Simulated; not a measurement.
Results of a calculation; reference values are marked as such.
The nuclear charge of neutral radium is varied continuously with 88 electrons held in [Rn] 7s2. Level of theory: scalar-relativistic Kohn-Sham, PBE, spin-polarised, spherical densities, point nucleus (a radial shooting solver on a logarithmic mesh with Libxc functionals). By the Hellmann-Feynman theorem dE/dZ = E(electron-nucleus)/Z, the electronic potential at the nucleus. The scalar-relativistic energy here is not variational (the density holds large components alone), so the two differ by a part that grows with Z.

Z,E (hartree),E(electron-nucleus)/Z (hartree),HOMO,e(HOMO) (eV),<r> HOMO (bohr)
87.8,-24830.0821,-711.409,7s,-2.284,4.988
88,-24974.3111,-714.063,7s,-3.282,4.738
88.2,-25119.0875,-716.721,7s,-4.354,4.528
88.4,-25264.4123,-719.385,7s,-5.493,4.350
88.6,-25410.2868,-722.053,7s,-6.695,4.194
88.8,-25556.7120,-724.726,7s,-7.955,4.056
89,-25703.6893,-727.405,7s,-9.270,3.933

The central difference of E at Z = 88 is -722.513 hartree, to compare with the third column; the second derivative is -13.7 hartree.

Cost: 7 timed runs behind this took 0.36 to 0.37 s of wall time each (median 0.36 s), on one thread (processor not recorded).
